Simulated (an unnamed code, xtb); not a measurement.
One start, two levels: HfF4 (intended: SMILES [F][Hf]([F])([F])[F]), all coordinates scaled by 1.25.

```xyz
5

Hf    -0.0003     0.0008     0.0003
F     -1.5109     0.4017    -1.6550
F      1.7279     1.4706    -0.1753
F      0.7910    -2.1243    -0.1950
F     -1.0078     0.2510     2.0249
```
Charge 0, spin multiplicity 1.

With GFN2-xTB (xtb 6.7.1) the first stationary point (minimum) lies 2.75 eV below the start; the intended bonds are there; point group Td.

Task: What does PBE0/def2-TZVP with def2 ECPs, restricted (unnamed code) give from the same start?

Result: The same connectivity: the first stationary point (minimum) lies 5.26 eV below the start; the intended bonds are there; point group Td.
Bonds (Å): Hf1–F2 1.897, Hf1–F3 1.897, Hf1–F4 1.897, Hf1–F5 1.897; angles (°): F2–Hf1–F3 109.5, F2–Hf1–F4 109.5, F2–Hf1–F5 109.5, F3–Hf1–F4 109.5, F3–Hf1–F5 109.5, F4–Hf1–F5 109.5. Spin–orbit coupling is left out, which matters for heavy atoms. Bonds are judged by distance (1.2 times the sum of covalent radii, 1.32 for bridging hydrogen, 1.5 where pieces are held stiffly; atoms across a flat four-ring of two O, N, S or halogen bridges, and doubly bridged s-block atoms, are not joined).
